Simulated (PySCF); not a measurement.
[V(CN)4]-: V(III) (d2), charge -1. The structure is a model geometry with rigid ligands and bond lengths from ionic radii and bond length changed to 1.08 of its base value, not a minimum; coordination tetrahedral, point group Td, metal–donor distances 2.07 Å.

```
9

V     0.0000    0.0000    0.0000
C     1.1972    1.1972    1.1972
N     1.8698    1.8698    1.8698
C    -1.1972   -1.1972    1.1972
N    -1.8698   -1.8698    1.8698
C    -1.1972    1.1972   -1.1972
N    -1.8698    1.8698   -1.8698
C     1.1972   -1.1972   -1.1972
N     1.8698   -1.8698   -1.8698
```

Method (PySCF 2.14, density fitting): CASSCF(2,5) with orbitals averaged over all microstates of the shell, strongly contracted NEVPT2 on the averaged canonical orbitals; basis x2c-TZVPall on the metal, x2c-SVPall elsewhere; spin-free X2C; IEF-PCM water; spin-orbit coupling by state interaction with the mean-field operator over all roots.

Task: Which term lies lowest, and with what spin?

Result: 3A2 (S = 1, orbital degeneracy 1), with 2.0 electrons in the lower (e-type) set and 0.0 in the upper (t2-type) set, by NEVPT2.

Task: List the excited states of the same spin.

Result: By NEVPT2: 3T2 at 10011 cm⁻¹ (999 nm); 3T1 at 15717 cm⁻¹ (636 nm); 3T1 at 23658 cm⁻¹ (423 nm). The strongest, at 23658 cm⁻¹, has f = 3.1e-03.

Task: Which is the lowest state of another spin?

Result: 1E at 11564 cm⁻¹ by NEVPT2; CASSCF alone puts it at 13828 cm⁻¹ above the same ground state.

Task: Give the fitted ligand-field and repulsion parameters.

Result: At CASSCF level (the NEVPT2 levels don't fit a ligand-field model well): orbital energies 0, 0, 8401, 8401, 8401 cm⁻¹; 10Dq = 8401 cm⁻¹; B = 842 cm⁻¹; C = 3406 cm⁻¹; B over its free-ion value at the same level 0.775; the fit misses the states by 502 cm⁻¹ rms, so splittings below that are unsure; ζ = 168 cm⁻¹ (free ion 209).

Task: What are the magnetic parameters?

Result: The ground multiplet follows a spin Hamiltonian with S = 1, g = 1.940, 1.940, 1.940, D = 0 (spin-orbit part alone); the lowest levels hold 100 % of the spin-free ground state. μeff is 2.81 μB at 300 K and 2.75 μB at 10 K; the spin-only value is 2.83 μB.

The geometry is a model, and the complex may not exist in this form. NEVPT2 on the d shell alone tends to put d–d bands too high for such charged or covalently bound ions.

The job took 11 s on one thread of Arm Neoverse V1 (shared host), with 160 basis functions, launched as `OMP_NUM_THREADS=1 python lf_run.py task.json out`.
